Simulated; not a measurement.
Isolated molecules relaxed with PBE0-D4/def2-TZVP; ΔE leaves out vibrations. CCSD(T)/CBS adds triple-zeta CCSD(T) − MP2 to the extrapolated MP2 energy (def2 sets, frozen cores). DFT in def2-TZVPP. For Ge outer-core shells are correlated without core-valence functions, which leaves a few kJ/mol of doubt a bond. Scalar relativity is left out up to krypton. Each species was taken in one conformer, which may not be the lowest.

`C=C[NH][GeH3]` + `CCN` → `C=CNCC` + `[NH2][GeH3]`  (substitution at a C–N bond)

`C=C[NH][GeH3]`:

Cartesian coordinates in Å:
```
C 0.847 2.008 0.040
C 0.165 0.913 -0.302
N 0.437 -0.384 0.077
Ge -0.816 -1.731 0.041
H 1.700 1.969 0.709
H 0.566 2.971 -0.363
H -0.685 1.004 -0.975
H 1.207 -0.476 0.723
H -1.843 -1.609 1.186
H -0.040 -3.048 0.173
H -1.536 -1.618 -1.309
```

`CCN`:

```xyz
10

C     0.262    0.837   -0.618
C     0.442   -0.440    0.189
N    -0.759   -0.964    0.820
H     1.206    1.167   -1.061
H    -0.114    1.648    0.012
H    -0.454    0.687   -1.432
H     1.187   -0.277    0.974
H     0.851   -1.227   -0.453
H    -1.467   -1.157    0.121
H    -1.155   -0.274    1.448
```

`C=CNCC`:

```xyz
14

C    -0.576   -2.382    0.108
C    -0.767   -1.071    0.270
N    -0.597   -0.084   -0.672
C    -0.247    1.253   -0.245
C     1.190    1.411    0.226
H    -0.826   -3.070    0.902
H    -0.196   -2.797   -0.819
H    -1.144   -0.694    1.219
H    -0.131   -0.388   -1.513
H    -0.450    1.938   -1.073
H    -0.936    1.531    0.558
H     1.400    0.744    1.066
H     1.893    1.170   -0.576
H     1.386    2.438    0.547
```

`[NH2][GeH3]`:

Cartesian coordinates in Å:
```
N 1.159 0.079 0.035
Ge -0.681 0.125 -0.068
H 1.508 -0.130 0.960
H 1.584 -0.570 -0.614
H -1.036 0.500 -1.515
H -1.378 -1.210 0.286
H -1.156 1.206 0.915
```

```tsv
level	ΔE (kJ/mol)
PBE0-D4	-7.0
CCSD/def2-TZVPP	-4.6
HF/CBS(def2)	-3.5
MP2/CBS(def2)	-6.5
```

(1) What does CCSD(T)/CBS give? (Estimate.)

Largest T1 diagnostic among the species: 0.012.

Answers

(1) The program gave: -5.5 kJ/mol. The listed levels differ from it by -1.5, 0.9, 2.0, -1.0 kJ/mol.

CCSD(T)/CBS has its own doubt, a few kJ/mol and more with outer-core shells, so smaller differences from it don't rank the levels.

Wall-clock times of runs on species here (7 to 14 atoms): PBE0-D4/def2-TZVPP single point (4 runs), 1.2 to 2.6 s each on 2 to 4 threads, plus one NVIDIA H100 GPU for one of the runs; PBE0-D4/def2-TZVP relaxation (4 runs), 7.5 to 63 s each on 2 to 4 threads, plus one NVIDIA H100 GPU for one of the runs; CCSD(T)/def2-TZVPP single point (4 runs), 4.9 s to 2.4 min each on 2 to 4 threads, plus one NVIDIA H100 GPU for one of the runs; PBE0-D4/def2-TZVP vibrational analysis (3 runs), 38 s to 2.2 min each on 2 to 4 threads. They ran on AMD EPYC 7R13 or Arm Neoverse V1 (where recorded). Some hosts and some GPUs were shared, so the times are rough. The program was a development build.
